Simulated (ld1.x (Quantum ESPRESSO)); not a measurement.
**Scattering properties, PAW potential for Hg (Z = 80)**

```
Element                 : Hg
Generator               : ld1.x (Quantum ESPRESSO) 7.5
Type                    : PAW
Functional              : PBE
Relativity              : scalar-relativistic
Frozen core             : [Kr] 4d10 4f14
Valence charge          : 20
Reference configuration : 5s2 5p6 5d10 6s1.5 6p0 (charge +0.5)
Partial waves           : 5s (bound): rcut 1.52, rcutus 1.84 bohr; 6s (bound): rcut 1.52, rcutus 1.84 bohr; 5p (bound): rcut 1.98, rcutus 2.62 bohr; 6p (bound, empty): rcut 1.98, rcutus 2.62 bohr; 5d (bound): rcut 2.50, rcutus 2.96 bohr; 5d channel at -0.1 Ry: rcut 2.50, rcutus 2.96 bohr
Local potential         : all-electron potential smoothed inside 1.44 bohr (lloc = -2)
Core correction         : a·sin(br)/r model core, default radius (ld1.x builds one for every PAW set, though the input has nlcc=.false.)
Augmentation charge     : GAUSS, radius 1.70 bohr
```

The phase is arctan(r·u′/u) with u = r·R(r), unwrapped; energies in Ry, scanned from -11 to 5 Ry. A pole is an energy at which the radial function vanishes at the test radius. The pseudo phase is shifted by a multiple of π to meet the all-electron one at the reference energy, and phase errors are pseudo minus all-electron; the curves can meet again beyond the range given. Levels narrower than the energy grid can be missing from the lists of poles. n/a: not evaluated, since a narrow level or a reset projector energy made the automatic matching unsafe.

```tsv
channel	radius (bohr)	reference energy (Ry)	poles, all-electron	poles, pseudo	unbroken range about the reference energy with phases within 0.05 rad	phase error 1 Ry above the reference energy (rad)
s	3.20	-0.78	-0.13	-0.13	below 1.9	-0.001
p	3.20	-0.30	1.05	1.03	n/a	n/a
d	3.20	-1.04	-0.96, 3.06	-0.59, 0.01	-1.0 to -1.0	-0.043
```

The ghost test of this file was not conclusive. Its overlap operator is not positive definite in a basis up to 400 Ry (lowest eigenvalue d -5.91), so the file is unfit for use: the generalised eigenproblem breaks down once the basis is large enough, and its test numbers describe a broken file.

Phases in the d channel:

```json
{"E (Ry)": "-11.00", "all-electron": "1.476", "pseudo": "1.478"}
{"E (Ry)": "-10.76", "all-electron": "1.475", "pseudo": "1.477"}
{"E (Ry)": "-10.52", "all-electron": "1.474", "pseudo": "1.476"}
{"E (Ry)": "-10.28", "all-electron": "1.472", "pseudo": "1.475"}
{"E (Ry)": "-10.04", "all-electron": "1.471", "pseudo": "1.474"}
{"E (Ry)": "-9.80", "all-electron": "1.470", "pseudo": "1.473"}
{"E (Ry)": "-9.56", "all-electron": "1.469", "pseudo": "1.472"}
{"E (Ry)": "-9.32", "all-electron": "1.468", "pseudo": "1.470"}
{"E (Ry)": "-9.08", "all-electron": "1.466", "pseudo": "1.469"}
{"E (Ry)": "-8.84", "all-electron": "1.465", "pseudo": "1.468"}
{"E (Ry)": "-8.60", "all-electron": "1.463", "pseudo": "1.467"}
{"E (Ry)": "-8.36", "all-electron": "1.462", "pseudo": "1.466"}
{"E (Ry)": "-8.12", "all-electron": "1.460", "pseudo": "1.464"}
{"E (Ry)": "-7.88", "all-electron": "1.458", "pseudo": "1.463"}
{"E (Ry)": "-7.64", "all-electron": "1.456", "pseudo": "1.461"}
{"E (Ry)": "-7.40", "all-electron": "1.455", "pseudo": "1.460"}
{"E (Ry)": "-7.16", "all-electron": "1.453", "pseudo": "1.458"}
{"E (Ry)": "-6.92", "all-electron": "1.450", "pseudo": "1.457"}
{"E (Ry)": "-6.68", "all-electron": "1.448", "pseudo": "1.455"}
{"E (Ry)": "-6.44", "all-electron": "1.446", "pseudo": "1.453"}
{"E (Ry)": "-6.20", "all-electron": "1.444", "pseudo": "1.451"}
{"E (Ry)": "-5.96", "all-electron": "1.441", "pseudo": "1.450"}
{"E (Ry)": "-5.72", "all-electron": "1.438", "pseudo": "1.448"}
{"E (Ry)": "-5.48", "all-electron": "1.435", "pseudo": "1.445"}
{"E (Ry)": "-5.24", "all-electron": "1.432", "pseudo": "1.443"}
{"E (Ry)": "-5.00", "all-electron": "1.429", "pseudo": "1.441"}
{"E (Ry)": "-4.76", "all-electron": "1.425", "pseudo": "1.439"}
{"E (Ry)": "-4.52", "all-electron": "1.421", "pseudo": "1.436"}
{"E (Ry)": "-4.28", "all-electron": "1.416", "pseudo": "1.433"}
{"E (Ry)": "-4.04", "all-electron": "1.412", "pseudo": "1.431"}
{"E (Ry)": "-3.80", "all-electron": "1.406", "pseudo": "1.428"}
{"E (Ry)": "-3.56", "all-electron": "1.401", "pseudo": "1.425"}
{"E (Ry)": "-3.32", "all-electron": "1.394", "pseudo": "1.421"}
{"E (Ry)": "-3.08", "all-electron": "1.386", "pseudo": "1.418"}
{"E (Ry)": "-2.84", "all-electron": "1.378", "pseudo": "1.414"}
{"E (Ry)": "-2.60", "all-electron": "1.367", "pseudo": "1.411"}
{"E (Ry)": "-2.36", "all-electron": "1.355", "pseudo": "1.406"}
{"E (Ry)": "-2.12", "all-electron": "1.340", "pseudo": "1.401"}
{"E (Ry)": "-1.88", "all-electron": "1.319", "pseudo": "1.395"}
{"E (Ry)": "-1.64", "all-electron": "1.286", "pseudo": "1.386"}
{"E (Ry)": "-1.40", "all-electron": "1.219", "pseudo": "1.363"}
{"E (Ry)": "-1.16", "all-electron": "0.777", "pseudo": "1.164"}
{"E (Ry)": "-0.92", "all-electron": "-1.640", "pseudo": "-1.526"}
{"E (Ry)": "-0.68", "all-electron": "-1.778", "pseudo": "-1.288"}
{"E (Ry)": "-0.44", "all-electron": "-1.843", "pseudo": "-2.094"}
{"E (Ry)": "-0.20", "all-electron": "-1.903", "pseudo": "-1.929"}
{"E (Ry)": "0.04", "all-electron": "-1.978", "pseudo": "-4.946"}
{"E (Ry)": "0.28", "all-electron": "-2.088", "pseudo": "-5.004"}
{"E (Ry)": "0.52", "all-electron": "-2.276", "pseudo": "-5.015"}
{"E (Ry)": "0.76", "all-electron": "-2.647", "pseudo": "-5.028"}
{"E (Ry)": "1.00", "all-electron": "-3.318", "pseudo": "-5.045"}
{"E (Ry)": "1.24", "all-electron": "-3.936", "pseudo": "-5.065"}
{"E (Ry)": "1.48", "all-electron": "-4.256", "pseudo": "-5.090"}
{"E (Ry)": "1.72", "all-electron": "-4.421", "pseudo": "-5.120"}
{"E (Ry)": "1.96", "all-electron": "-4.519", "pseudo": "-5.157"}
{"E (Ry)": "2.20", "all-electron": "-4.583", "pseudo": "-5.203"}
{"E (Ry)": "2.44", "all-electron": "-4.630", "pseudo": "-5.261"}
{"E (Ry)": "2.68", "all-electron": "-4.667", "pseudo": "-5.337"}
{"E (Ry)": "2.92", "all-electron": "-4.697", "pseudo": "-5.435"}
{"E (Ry)": "3.16", "all-electron": "-4.723", "pseudo": "-5.567"}
{"E (Ry)": "3.40", "all-electron": "-4.748", "pseudo": "-5.745"}
{"E (Ry)": "3.64", "all-electron": "-4.771", "pseudo": "-5.979"}
{"E (Ry)": "3.88", "all-electron": "-4.796", "pseudo": "-6.262"}
{"E (Ry)": "4.12", "all-electron": "-4.822", "pseudo": "-6.559"}
{"E (Ry)": "4.36", "all-electron": "-4.852", "pseudo": "-6.822"}
{"E (Ry)": "4.60", "all-electron": "-4.889", "pseudo": "-7.029"}
{"E (Ry)": "4.84", "all-electron": "-4.938", "pseudo": "-7.184"}
```

Time and hardware: the calculation behind this took 1.3 s on one thread (processor not recorded).
